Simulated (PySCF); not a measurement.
What settings do to a single point of Hg(NC)2

The sound run of Hg(NC)2 (singlet) uses PySCF 2.14.0, RKS BP86, Hg def2-SVP with ECP60, N def2-SVP, C def2-SVP; non-relativistic Hamiltonian with scalar-relativistic core potentials where named; density fitting; no spin-orbit coupling, grid (50, 194), threshold 1e-8 Eh and 55 cycles, at the relaxed geometry:

```xyz
5

Hg    0.0000    0.0000    0.0000
N     0.0000    0.0000    1.9743
C     0.0000    0.0000    3.1679
N     0.0000    0.0000   -1.9743
C     0.0000    0.0000   -3.1679
```

There Hg1 has a Mulliken charge of 0.66 e and the dipole about the centre of mass is 0.00 D. Each run below changes one thing and starts from free metal ions and neutral atoms unless it says otherwise; with 55 cycles, smearing, a level shift and second-order steps follow where DIIS fails, and their cycles count. Energy shifts count from the sound run.

```csv
change,outcome,cycles,energy shift (eV),largest force component (eV/Å),charge on Hg1 (e),dipole about the centre of mass (D)
all coordinates × 1.12,converged,12,2.15,9.03,0.65,0.00
cycle limit 5,not converged,5,–,–,–,–
```

(1) One further run converged with energy shift (eV) 7.49, largest force component (eV/Å) 5.87, charge on Hg1 (e) 0.42, dipole about the centre of mass (D) 0.00. Which change was it?
A. start from a density of up to 30 smeared cycles (not counted)
B. grid (10, 14)
C. threshold 1e-05

(2) And the other changes listed?

Unsound on purpose, so not properties of the compound: grid (10, 14).

Forces carry noise of the integration grid, about 0.01 to 0.03 eV/Å.

Answers

(1) B.

(2) 
```csv
change,outcome,cycles,energy shift (eV),largest force component (eV/Å),charge on Hg1 (e),dipole about the centre of mass (D)
start from a density of up to 30 smeared cycles (not counted),converged,8,0.0000,0.00,0.66,0.00
threshold 1e-05,converged,9,0.0000,0.00,0.66,0.00
```

Run times: 7 timed runs behind this (inputs of 5 atoms; 1 unconverged or failed) lasted 0.8 to 9.4 s of wall time each (median 2.2 s), on 2 threads of Arm Neoverse V1. The hosts were shared with other jobs, which can slow a run.
